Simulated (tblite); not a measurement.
Parent: `[CH:1]#[C:2][C:3]1=[CH:4][SiH2:5][C@@H:6]1[CH3:7]`, C6H8Si.

The geometries are computed with GFN2-xTB (gas phase). One conformer each, not checked by frequencies here.

```tsv
coordinate of the parent	value
C1≡C2	1.203 Å
C2–C3	1.401 Å
C3=C4	1.348 Å
C4–Si5	1.882 Å
Si5–C6	1.938 Å
C6–C7	1.521 Å
C3–C6	1.518 Å
C1–C2–C3	178.0°
C2–C3–C4	130.1°
C2–C3–C6	124.7°
C4–C3–C6	105.1°
C3–C4–Si5	94.5°
C4–Si5–C6	73.2°
Si5–C6–C7	118.8°
C3–C6–Si5	87.1°
C3–C6–C7	113.6°
```

Task: How does the shared frame change in `[H]/[N:9]=[CH:8]\[C:7]#[C:6][C:5]1=[CH:4][SiH2:3][C@H:2]1[CH3:1]`, C7H9NSi? Atoms pair as C1 = C7, C2 = C6, C3 = C5, C4 = C4, Si5 = Si3, C6 = C2, C7 = C1 (parent first).

Result: 
| parent | relative | value in the relative | change |
| --- | --- | --- | --- |
| C1≡C2 | C7≡C6 | 1.213 Å | +0.010 |
| C2–C3 | C6–C5 | 1.395 Å | -0.006 |
| C3=C4 | C5=C4 | 1.350 Å | +0.002 |
| C4–Si5 | C4–Si3 | 1.885 Å | +0.003 |
| Si5–C6 | Si3–C2 | 1.939 Å | +0.001 |
| C6–C7 | C2–C1 | 1.521 Å | 0.000 |
| C3–C6 | C5–C2 | 1.519 Å | +0.001 |
| C1–C2–C3 | C7–C6–C5 | 176.7° | -1.3 |
| C2–C3–C4 | C6–C5–C4 | 129.7° | -0.4 |
| C2–C3–C6 | C6–C5–C2 | 125.1° | +0.4 |
| C4–C3–C6 | C4–C5–C2 | 105.1° | 0.0 |
| C3–C4–Si5 | C5–C4–Si3 | 94.5° | 0.0 |
| C4–Si5–C6 | C4–Si3–C2 | 73.2° | 0.0 |
| Si5–C6–C7 | Si3–C2–C1 | 118.7° | -0.1 |
| C3–C6–Si5 | C5–C2–Si3 | 87.2° | +0.1 |
| C3–C6–C7 | C5–C2–C1 | 113.5° | -0.1 |

Of the parent's bonds, C1–C2 changes most (+0.010 Å). Bonds of the relative outside the shared frame: C7–C8 1.413, C8=N9 1.264 Å. Point group C1 → C1.

Task: How does the shared frame change in `[CH3:1][C@@H:2]1[SiH2:3][CH:4]=[C:5]1[C:6]#[C:7][CH2:8][F:9]`, C7H9FSi? Atoms pair as C1 = C7, C2 = C6, C3 = C5, C4 = C4, Si5 = Si3, C6 = C2, C7 = C1 (parent first).

Result: 
```csv
parent,relative,value in the relative,change
C1≡C2,C7≡C6,1.206 Å,+0.003
C2–C3,C6–C5,1.399 Å,-0.002
C3=C4,C5=C4,1.348 Å,0.000
C4–Si5,C4–Si3,1.883 Å,+0.001
Si5–C6,Si3–C2,1.939 Å,+0.001
C6–C7,C2–C1,1.521 Å,0.000
C3–C6,C5–C2,1.518 Å,0.000
C1–C2–C3,C7–C6–C5,179.7°,+1.7
C2–C3–C4,C6–C5–C4,130.5°,+0.4
C2–C3–C6,C6–C5–C2,124.2°,-0.5
C4–C3–C6,C4–C5–C2,105.2°,+0.1
C3–C4–Si5,C5–C4–Si3,94.5°,0.0
C4–Si5–C6,C4–Si3–C2,73.2°,0.0
Si5–C6–C7,Si3–C2–C1,118.7°,-0.1
C3–C6–Si5,C5–C2–Si3,87.1°,0.0
C3–C6–C7,C5–C2–C1,113.4°,-0.2
```

No shared bond changes by more than 0.004 Å. Bonds of the relative outside the shared frame: C7–C8 1.446, C8–F9 1.380 Å. Point group C1 → C1.

Task: How does the shared frame change in `[CH3:1][C@@H:2]1[SiH2:3][CH:4]=[C:5]1[C:6]#[C:7][CH:8]=[O:9]`, C7H8OSi? Atoms pair as C1 = C7, C2 = C6, C3 = C5, C4 = C4, Si5 = Si3, C6 = C2, C7 = C1 (parent first).

Result: 
| parent | relative | value in the relative | change |
| --- | --- | --- | --- |
| C1≡C2 | C7≡C6 | 1.213 Å | +0.010 |
| C2–C3 | C6–C5 | 1.395 Å | -0.006 |
| C3=C4 | C5=C4 | 1.350 Å | +0.002 |
| C4–Si5 | C4–Si3 | 1.890 Å | +0.008 |
| Si5–C6 | Si3–C2 | 1.939 Å | +0.001 |
| C6–C7 | C2–C1 | 1.521 Å | 0.000 |
| C3–C6 | C5–C2 | 1.518 Å | 0.000 |
| C1–C2–C3 | C7–C6–C5 | 178.9° | +0.9 |
| C2–C3–C4 | C6–C5–C4 | 129.8° | -0.3 |
| C2–C3–C6 | C6–C5–C2 | 124.9° | +0.2 |
| C4–C3–C6 | C4–C5–C2 | 105.3° | +0.2 |
| C3–C4–Si5 | C5–C4–Si3 | 94.3° | -0.2 |
| C4–Si5–C6 | C4–Si3–C2 | 73.2° | 0.0 |
| Si5–C6–C7 | Si3–C2–C1 | 119.3° | +0.5 |
| C3–C6–Si5 | C5–C2–Si3 | 87.2° | +0.1 |
| C3–C6–C7 | C5–C2–C1 | 113.7° | +0.1 |

Of the parent's bonds, C1–C2 changes most (+0.010 Å). Bonds of the relative outside the shared frame: C7–C8 1.420, C8=O9 1.206 Å. Point group C1 → C1.

Task: How does the shared frame change in `[CH3:1][C@H:2]1[SiH2:3][CH:4]=[C:5]1[C:6]#[C:7][CH:8]([Cl:9])[Cl:10]`, C7H8Cl2Si? Atoms pair as C1 = C7, C2 = C6, C3 = C5, C4 = C4, Si5 = Si3, C6 = C2, C7 = C1 (parent first).

Result: 
```json
{"parent": "C1≡C2", "relative": "C7≡C6", "value in the relative": "1.208 Å", "change": "+0.005"}
{"parent": "C2–C3", "relative": "C6–C5", "value in the relative": "1.398 Å", "change": "-0.003"}
{"parent": "C3=C4", "relative": "C5=C4", "value in the relative": "1.347 Å", "change": "-0.001"}
{"parent": "C4–Si5", "relative": "C4–Si3", "value in the relative": "1.887 Å", "change": "+0.005"}
{"parent": "Si5–C6", "relative": "Si3–C2", "value in the relative": "1.939 Å", "change": "+0.001"}
{"parent": "C6–C7", "relative": "C2–C1", "value in the relative": "1.521 Å", "change": "0.000"}
{"parent": "C3–C6", "relative": "C5–C2", "value in the relative": "1.518 Å", "change": "0.000"}
{"parent": "C1–C2–C3", "relative": "C7–C6–C5", "value in the relative": "178.1°", "change": "+0.1"}
{"parent": "C2–C3–C4", "relative": "C6–C5–C4", "value in the relative": "130.4°", "change": "+0.3"}
{"parent": "C2–C3–C6", "relative": "C6–C5–C2", "value in the relative": "124.3°", "change": "-0.4"}
{"parent": "C4–C3–C6", "relative": "C4–C5–C2", "value in the relative": "105.4°", "change": "+0.3"}
{"parent": "C3–C4–Si5", "relative": "C5–C4–Si3", "value in the relative": "94.4°", "change": "-0.1"}
{"parent": "C4–Si5–C6", "relative": "C4–Si3–C2", "value in the relative": "73.2°", "change": "0.0"}
{"parent": "Si5–C6–C7", "relative": "Si3–C2–C1", "value in the relative": "118.9°", "change": "+0.1"}
{"parent": "C3–C6–Si5", "relative": "C5–C2–Si3", "value in the relative": "87.1°", "change": "0.0"}
{"parent": "C3–C6–C7", "relative": "C5–C2–C1", "value in the relative": "113.5°", "change": "-0.1"}
```

Of the parent's bonds, C1–C2 and C4–Si5 change most and about equally (+0.005 Å). Bonds of the relative outside the shared frame: C7–C8 1.430, C8–Cl9 1.799, C8–Cl10 1.797 Å. Point group C1 → C1.

Timing: 5 timed runs behind this (GFN2-xTB geometry optimisation; inputs of 15 to 18 atoms) needed 0.54 to 1.4 s of wall time each (median 0.88 s), on one thread of various Arm Neoverse and Intel Xeon processors. The hosts were shared, so the times are rough.
